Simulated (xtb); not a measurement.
C3F5 (SMILES FC(F)=[C]C(F)(F)F), doublet, at a GFN2-xTB geometry.

Input for xtb:
```
$ xtb mol.xyz --gfn 2 --uhf 1 --gbsa methanol --json

# file mol.xyz
8

F      2.08823266    -0.84310013     1.48714242
C      1.34967774    -0.21136558     0.60608940
F      2.10820213     0.63648515    -0.08184707
C      0.07347268    -0.39191493     0.43848846
C     -1.08282283     0.04051778    -0.34952189
F     -1.28492352     1.36519252    -0.24993221
F     -2.21267400    -0.55444525     0.03690842
F     -0.92572232    -0.22895712    -1.65564220
```

Predict the total energy from GFN2-xTB with GBSA(methanol) run with xtb.

-29.9508 Eh

Predict the dipole moment from GFN2-xTB with GBSA(methanol).

1.36 D

What partial charges in atom order does GFN2-xTB with GBSA(methanol) give?

F1 -0.13, C2 0.37, F3 -0.14, C4 -0.06, C5 0.52, F6 -0.19, F7 -0.18, F8 -0.19
